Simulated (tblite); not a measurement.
C$_{4}$H$_{14}$Ga$_{2}$, singlet, at the geometry of the source list (GFN-xTB shapes and energies of metal compounds can be far from the true ones); GFN1-xTB in tblite 0.6.0.

tblite was given this input:
```
$ tblite run mol.xyz --method gfn1 --charge 0 --spin 0 --json tblite.json --no-restart

# file mol.xyz
20

Ga     1.40220000     0.01000000     0.01130000
Ga    -1.41560000     0.01510000    -0.01860000
H     -0.01080000     1.25940000    -0.00460000
C      2.17890000    -0.00330000     1.88790000
H      2.08550000    -0.99680000     2.33800000
H      1.64900000     0.71030000     2.52730000
H      3.23910000     0.26650000     1.88230000
C      2.18010000    -0.00110000    -1.85930000
H      2.59870000    -0.98350000    -2.10350000
H      2.97740000     0.74120000    -1.97210000
H      1.39360000     0.22480000    -2.58700000
H     -0.01060000    -1.22040000    -0.02160000
C     -2.15770000    -0.00350000     1.86600000
H     -2.73730000    -0.91130000     2.06010000
H     -2.80870000     0.85650000     2.05360000
H     -1.32680000     0.03160000     2.57830000
C     -2.19940000     0.00450000    -1.88880000
H     -2.39890000    -1.02090000    -2.21870000
H     -1.49800000     0.45930000    -2.59630000
H     -3.14070000     0.56170000    -1.93430000
```

### Question
What does tblite print? Leave out banner, timings and long lists.

### Answer

```
xTB calculator
 | screened Coulomb repulsion
 | Coulomb electrostatics
 |  * isotropic Klopman-Ohno-Mataga-Nishimoto electrostatics
 |  * onsite third-order electrostatics
 | DFT-D3(BJ) dispersion correction

halogen bonding energy    0.0000000000000E+00 Eh
repulsion energy          2.1930667220132E-01 Eh
dispersion energy        -7.0388634568929E-03 Eh
number of electrons       3.6000000000000E+01 e
integral cutoff           4.0000000000000E+01 bohr

------------------------------------------------------------
  cycle        total energy    energy error   density error
------------------------------------------------------------
      1     -18.58880394122  -1.8801072E+01   5.2493958E-01
      2     -18.60166571669  -1.2861775E-02   3.0159169E-01
      3     -18.60192169858  -2.5598189E-04   3.0543500E-02
      4     -18.60301241497  -1.0907164E-03   5.2054621E-03
      5     -18.60310752040  -9.5105425E-05   1.3399431E-03
      6     -18.60311102517  -3.5047746E-06   7.2056770E-05
      7     -18.60311103195  -6.7757284E-09   3.0554442E-05
      8     -18.60311103390  -1.9531257E-09   6.6552696E-06
------------------------------------------------------------

electronic energy        -1.8815378842647E+01 Eh
total energy             -1.8603111033902E+01 Eh

Post processing:
 | Mayer-Wiberg bond orders

[Info] JSON dump of results written to 'tblite.json'
```
